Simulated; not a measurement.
Consider the formal exchange of groups at a B–B bond: `OBBS` + `CB[SiH3]` → `CB([SiH3])BS` + `BO`.

Computed with an electronic-structure code on PBE0-D4/def2-TZVP structures; ΔE is electronic, products minus reactants. CCSD(T)/CBS adds triple-zeta CCSD(T) − MP2 to the extrapolated MP2 energy (def2 sets, frozen cores). This one scheme is used for every species. Each species was taken in one conformer, which may not be the lowest.

`OBBS`:

```xyz
8

O    -1.678   -0.831    0.453
B    -0.359   -0.883    0.143
B     0.438    0.477   -0.459
S     1.101    1.679    0.659
H    -2.030   -1.670    0.763
H     0.226   -1.932    0.283
H     0.620    0.638   -1.630
H     1.682    2.522   -0.212
```

`CB[SiH3]`:

Cartesian coordinates in Å:
```
C 0.925 1.280 -0.035
B 0.606 -0.204 0.280
Si -1.180 -1.081 -0.058
H 1.376 1.223 -1.043
H 1.692 1.729 0.600
H 0.067 1.948 -0.127
H 1.482 -0.899 0.719
H -1.031 -2.366 -0.800
H -2.147 -0.224 -0.802
H -1.791 -1.406 1.266
```

`CB([SiH3])BS`:

```xyz
13

C    -1.467    0.734    0.480
B    -0.263   -0.043   -0.144
Si    1.305    1.034   -0.850
B    -0.160   -1.685   -0.241
S     0.468   -2.729    1.053
H    -1.202    0.799    1.550
H    -2.427    0.214    0.439
H    -1.588    1.766    0.144
H     1.515    2.282   -0.058
H     0.951    1.444   -2.243
H     2.597    0.297   -0.909
H    -0.465   -2.303   -1.222
H     0.735   -1.810    2.000
```

`BO`:

Cartesian coordinates in Å:
```
B 0.161 -0.039 -0.387
O -0.069 -0.389 0.894
H 0.851 -0.772 -1.032
H -0.315 0.967 -0.842
H -0.628 0.233 1.367
```

| species | CCSD(T)/CBS(def2) energy (Eh) |
| --- | --- |
| `OBBS` | -524.99517 |
| `CB[SiH3]` | -356.10570 |
| `CB([SiH3])BS` | -779.30572 |
| `BO` | -101.80414 |

(1) Work out ΔE.

Largest T1 diagnostic among the species: 0.016.

## Answers

(1) ΔE = (-779.30572) + (-101.80414) − (-524.99517) − (-356.10570) = -0.00899 Eh = -0.24 eV.

The D4 term adds −0.07 eV with B3LYP and −0.04 eV with PBE0; it sums over pairs of atoms, weighted by their polarisabilities, and B3LYP, whose exchange is more repulsive, gets the larger term. In def2-TZVPP, CCSD(T) changes the Hartree–Fock value by −0.11 eV (the triples alone add −0.02 eV) and MP2 changes it by −0.14 eV.

B3LYP here is the variant with VWN-RPA as its local correlation; programs differ in this.

Wall times of runs on species here (5 to 13 atoms): PBE0-D4/def2-TZVPP single point (4 runs), 0.65 to 4.1 s each on 2 to 4 threads; PBE0-D4/def2-TZVP relaxation (4 runs), 3.9 s to 2 min each on 2 to 4 threads; CCSD(T)/def2-TZVPP single point (4 runs), 2.5 s to 3.4 min each on 2 to 4 threads; PBE0-D4/def2-TZVP vibrational analysis (3 runs), 13 s to 1.8 min each on 2 threads. They ran on Arm Neoverse V1 or Arm Neoverse V2 (where recorded). Some hosts were shared, so the times are rough. The program was a development build.
